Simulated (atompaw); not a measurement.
**Scattering properties, PAW (atompaw) potential for Re**

```
Element                 : Re (Z = 75)
Generator               : atompaw 4.2.0.5
Type                    : PAW
Functional              : PBEsol
Relativity              : scalar-relativistic
Frozen core             : [Kr] 4d10 4f14 5s2
Valence charge          : 13
Reference configuration : 5p6 5d5 6s2 6p0
Partial waves           : 6s (bound): rc 2.80 bohr; 6s channel at 0.05 Ry: rc 2.80 bohr; 5p (bound): rc 2.05 bohr; 6p (bound, empty): rc 2.90 bohr; 5d (bound): rc 2.90 bohr; 5d channel at -0.05 Ry: rc 2.90 bohr
Local potential         : troulliermartins scheme with l = 3 at 0 Ry, radius 2.65 bohr
Core correction         : smooth core density matched at 2.15 bohr
Augmentation charge     : besselshape compensation charge, radius 2.65 bohr; PAW radius 2.90 bohr; waves and projectors: custom polynom2 7 10 vanderbiltortho
```

The phase is arctan(r·u′/u) with u = r·R(r), unwrapped; energies in Ry, scanned from -5 to 5 Ry. A pole is an energy at which the radial function vanishes at the test radius. The pseudo phase is shifted by a multiple of π to meet the all-electron one at the reference energy, and phase errors are pseudo minus all-electron; the curves can meet again beyond the range given. Levels narrower than the energy grid can be missing from the lists of poles.

**Question.** For each channel, where are the poles, and over which energies does the pseudopotential scatter like the atom?

**Answer.**

```tsv
channel	radius (bohr)	reference energy (Ry)	poles, all-electron	poles, pseudo	unbroken range about the reference energy with phases within 0.05 rad	phase error 1 Ry above the reference energy (rad)
s	2.92	-0.44	1.08	0.70, 1.09	below 0.7	-0.001
p	2.92	-0.09	-3.43, 2.45	-3.43, 2.51	below 4.8	+0.004
d	2.92	-0.40	-0.07, 4.86	-0.07	below 1.6	+0.001
```

Phases in the s channel:

| E (Ry) | all-electron | pseudo |
| --- | --- | --- |
| -5.00 | 1.402 | 1.401 |
| -4.76 | 1.397 | 1.396 |
| -4.52 | 1.391 | 1.390 |
| -4.28 | 1.385 | 1.384 |
| -4.04 | 1.377 | 1.377 |
| -3.80 | 1.369 | 1.369 |
| -3.56 | 1.360 | 1.359 |
| -3.32 | 1.349 | 1.349 |
| -3.08 | 1.337 | 1.337 |
| -2.84 | 1.323 | 1.322 |
| -2.60 | 1.305 | 1.304 |
| -2.36 | 1.284 | 1.283 |
| -2.12 | 1.256 | 1.256 |
| -1.88 | 1.220 | 1.219 |
| -1.64 | 1.169 | 1.169 |
| -1.40 | 1.094 | 1.094 |
| -1.16 | 0.972 | 0.971 |
| -0.92 | 0.741 | 0.741 |
| -0.68 | 0.256 | 0.256 |
| -0.44 | -0.497 | -0.497 |
| -0.20 | -1.007 | -1.007 |
| 0.04 | -1.250 | -1.250 |
| 0.28 | -1.380 | -1.380 |
| 0.52 | -1.461 | -1.461 |
| 0.76 | -1.517 | -4.652 |
| 1.00 | -1.559 | -4.698 |
| 1.24 | -1.593 | -4.733 |
| 1.48 | -1.623 | -4.762 |
| 1.72 | -1.651 | -4.790 |
| 1.96 | -1.679 | -4.816 |
| 2.20 | -1.707 | -4.843 |
| 2.44 | -1.738 | -4.872 |
| 2.68 | -1.774 | -4.905 |
| 2.92 | -1.817 | -4.945 |
| 3.16 | -1.874 | -4.997 |
| 3.40 | -1.955 | -5.068 |
| 3.64 | -2.081 | -5.176 |
| 3.88 | -2.299 | -5.359 |
| 4.12 | -2.715 | -5.714 |
| 4.36 | -3.364 | -6.348 |
| 4.60 | -3.893 | -6.963 |
| 4.84 | -4.176 | -7.299 |

The atompaw run behind this took 6.7 s of wall time on one thread (processor not recorded).
